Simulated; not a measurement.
The structure below was handed to an optimiser as a first guess. CH4F2Si (intended: SMILES C[SiH](F)F), H6 moved onto Si2.

```xyz
8

C     -1.4357     0.1464     0.2670
Si     0.4179     0.1323     0.0477
F      1.1511    -0.3371     1.4917
F      0.8312    -0.9555    -1.1726
H     -1.7829    -0.8700     0.5446
H      1.8593    -0.0514    -0.1751
H     -1.9178     0.4555    -0.6831
H      0.8768     1.4799    -0.3202
```
Charge 0, spin multiplicity 1.

Question: Does this structure survive relaxation with PBE/def2-TZVP, restricted, and what comes out?

Answer: After 23 energy evaluations the energy has fallen by 163.2 kcal/mol and it is the intended molecule with like atoms exchanged. Against the start: No longer counted as bonds: Si2–H8 (1.47 → 2.46 Å). Newly counted as bonds: C1–H8 (2.73 → 1.10 Å). The end point (Cs): minimum.

Final geometry:
Distances (Å): C1–Si2 1.852, C1–H5 1.099, C1–H7 1.100, C1–H8 1.100, Si2–F3 1.610, Si2–F4 1.610, Si2–H6 1.487; angles (°): Si2–C1–H5 110.8, Si2–C1–H7 110.5, Si2–C1–H8 110.5, H5–C1–H7 108.3, H5–C1–H8 108.3, H7–C1–H8 108.2, C1–Si2–F3 109.8, C1–Si2–F4 109.8, C1–Si2–H6 115.0, F3–Si2–F4 107.0, F3–Si2–H6 107.4, F4–Si2–H6 107.4.

Bonds are judged by distance (1.2 times the sum of covalent radii, 1.32 for bridging hydrogen, 1.5 where pieces are held stiffly; atoms across a flat four-ring of two O, N, S or halogen bridges, and doubly bridged s-block atoms, are not joined).
